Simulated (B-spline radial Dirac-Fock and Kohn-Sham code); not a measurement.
**Ra⁶⁺: input and output of one calculation**

ΔSCF core binding energies without Breit or QED terms, calculated with a radial finite-basis atomic code. Keys: rel is the Hamiltonian (dirac, or spin-free x2c and nr, where L3 and M5 stand for the whole 2p and 3d shells), method is hf or an exchange,correlation pair (spin-unpolarised, also for the hole states), nuc the nuclear model, radius_factor scales its radius, rmax is the box in bohr, h the logarithmic mesh step, order the B-spline order, points the quadrature points per cell, c_factor scales the speed of light, and damp, ndamp, maxit and tol steer the iteration. The run stops when the commutator error falls below 10·tol·max(1, Z/10), or the numerical noise floor, and the energy has settled to about 1e-8 Ha; the virial ratio is −V/T.

Input (task.json):

```json
{"items": [{"Z": 88, "q": 6, "cfg": [[1, 0, 2], [2, 0, 2], [2, 1, 6], [3, 0, 2], [3, 1, 6], [3, 2, 10], [4, 0, 2], [4, 1, 6], [4, 2, 10], [4, 3, 14], [5, 0, 2], [5, 1, 6], [5, 2, 10], [6, 0, 2], [6, 1, 2]], "A": 226, "rrms": 5.7211, "do": "settings", "holes": ["K", "L3", "M5"],
  "settings": [{"rel": "nr", "method": "lda,", "nuc": "fermi", "radius_factor": 1.0, "rmax": 45.0, "h": 0.3, "order": 8, "points": 10, "c_factor": 1.0, "maxit": 60, "damp": 0.8, "ndamp": 3, "tol": 1e-08}]}]}
```

Command: `python xray2_run.py task.json out`

Ground-state iterations:

```
iter   energy (Ha)        error
   1   -23055.40294715  3.57e+00
   2   -23063.87184429  8.12e-01
   3   -23068.35521310  5.02e-01
   4   -23070.37090501  3.43e-01
   5   -23070.74194138  3.39e-01
   6   -23071.93004149  1.63e-02
   7   -23071.93207707  4.42e-03
   8   -23071.93225588  2.74e-04
   9   -23071.93225633  8.89e-07
  10   -23071.93225633  8.83e-08
```

The ground state converged in 10 iterations, with total energy -23071.93226 Ha, virial ratio 2.00000 and highest orbital energy -70.27 eV. ΔSCF binding energies: K (1s) 92160.3 eV, L3 (2p3/2) 15373.5 eV, M5 (3d5/2) 3247.9 eV.
